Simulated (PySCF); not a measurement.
# [C2H9BN]+: core ionisation energies

C2H9BN (charge +1).
Structure used (PBE0-D3(BJ)/def2-SVP), in Å, numbered top down from 1:
```
atom  x, y, z in Å
C1    -0.6559    1.4220    0.0084
B2     0.0736    0.0649   -0.0065
C3     1.5817   -0.2257    0.1072
N4    -0.8664   -1.1994   -0.0975
H5    -0.9095    1.6323    1.0688
H6    -0.0134    2.2517   -0.3168
H7    -1.6077    1.4551   -0.5449
H8     1.8848    0.0530    1.1369
H9     2.1612    0.4534   -0.5390
H10    1.9084   -1.2611   -0.0654
H11   -1.8152   -1.0354    0.2602
H12   -0.9727   -1.4518   -1.0913
H13   -0.4773   -2.0291    0.3665
```

Computed, not measured: PySCF, delta-SCF UKS SCAN, pcX-2 on the ionised atom, pcseg-1 elsewhere, spin-free X2C. These are vertical core ionisation energies against the vacuum level, from separate self-consistent calculations with and without the core hole.

**Question.** Give the core binding energies atom by atom.

**Answer.** 
```
atom(s)  bonded to  level  binding energy (eV)  count
  C1/C3  3 H and B   C 1s               295.15      2
     B2  N and 2 C   B 1s               202.50      1
     N4  3 H and B   N 1s               414.19      1
```

**Question.** What is the longest wavelength that can ionise C 1s of C1/C3 vertically?

**Answer.** λ = hc/E = 12398.42 eV Å / 295.15 eV = 42.007 Å.

Topologically equivalent atoms share the value of their first member; where this conformer doesn't relate them by symmetry, their own values could differ. The species carries charge +1, so core ionisation leaves charge +2. Isolated species at its PBE0-D3(BJ)/def2-SVP geometry, gas phase.

On an Arm Neoverse V1 with one thread, no GPU, on a shared host, this took 20 s wall.
